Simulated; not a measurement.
Values are calculated unless marked as measured or tabulated.
W4+, 70 electrons, occupied as [Xe] 4f14 5d2 (the NIST ground configuration). Level of theory: scalar-relativistic Kohn-Sham, SCAN, spin-polarised, spherical densities, finite nucleus; open shells are filled with parallel spins first (spin-orbit coupling, left out, can overturn this in heavy ions); meta-GGA in the generalised Kohn-Sham scheme; Fermi nuclear charge, rms radius 5.3658 fm (a radial shooting solver on a logarithmic mesh with Libxc functionals).

Radial electron density D(r) = 4 pi r^2 rho(r):

```
   r/bohr * D(r) (the largest magnitude, 136, reaches the edge; | marks zero)
0.0006805 | *
0.0007859 | *
 0.000915 |  *
 0.001057 |  *
  0.00123 |   *
 0.001421 |    *
 0.001654 |      *
  0.00191 |       *
 0.002224 |         *
 0.002568 |           *
  0.00299 |              *
 0.003453 |                *
 0.004019 |                    *
 0.004642 |                       *
 0.005404 |                           *
 0.006241 |                              *
 0.007265 |                                 *
 0.008391 |                                    *
 0.009768 |                                       *
  0.01128 |                                        *
  0.01313 |                                        *
  0.01517 |                                       *
  0.01766 |                                     *
  0.02039 |                                    *
  0.02374 |                                   *
  0.02742 |                                    *
  0.03192 |                                       *
  0.03686 |                                           *
  0.04291 |                                                 *
  0.04956 |                                                     *
  0.05769 |                                                      *
  0.06663 |                                                    *
  0.07757 |                                               *
  0.08958 |                                           *
   0.1043 |                                         *
   0.1204 |                                            *
   0.1402 |                                                *
   0.1619 |                                                 *
   0.1885 |                                             *
   0.2177 |                                    *
   0.2534 |                            *
   0.2927 |                         *
   0.3407 |                           *
   0.3935 |                             *
   0.4581 |                             *
   0.5291 |                        *
   0.6159 |                 *
   0.7113 |            *
   0.8281 |        *
   0.9564 |      *
    1.113 |     *
    1.286 |   *
    1.497 |  *
    1.729 | *
    2.012 |*
    2.324 *
    2.706 *
    3.125 *
    3.638 *
    4.201 *
    4.891 *
    5.648 *
```

D(r) has 4 maxima, at r = 0.0124, 0.0563, 0.158, 0.420 bohr, and minima at 0.0239, 0.102, 0.295 bohr, inside which lie 1.91, 11.05, 29.85 electrons.

Cost: the run behind this took 0.29 s (wall time) on one thread (processor not recorded).
